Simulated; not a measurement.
Question: Charge is removed step by step from the 1s level of the nobelium ion No96+, starting from [He] 2s2 2p2. Calculated with a radial shooting solver on a logarithmic mesh with Libxc functionals: scalar-relativistic Kohn-Sham, PBE, spin-unpolarised, spherical densities, finite nucleus; Fermi nuclear charge, rms radius 5.9 fm (estimated from 0.836 A^(1/3) + 0.57 fm). At the starting occupation the eigenvalue is -163163 eV. Estimate the energy to remove one whole electron from this level, the eigenvalue at the end, and how far E(n) bends from a straight line.

Answer: Delta-SCF 164081 eV; final eigenvalue -165188 eV; the deviation from the straight line is -253.910 eV at 0.5 electron removed, the largest on the grid computed. Slater's transition state (half an electron removed) gives 164184 eV. Integrating minus the eigenvalue over the occupation (Janak's theorem) gives 164181 eV. In this scalar-relativistic scheme the density is built from large components alone, so the theorem holds only approximately. The mean slope of the eigenvalue, de/dn, is 2020 eV per electron.

Timing: 9 timed runs behind this took 0.05 to 0.06 s of wall time each (median 0.06 s), on one thread (processor not recorded).
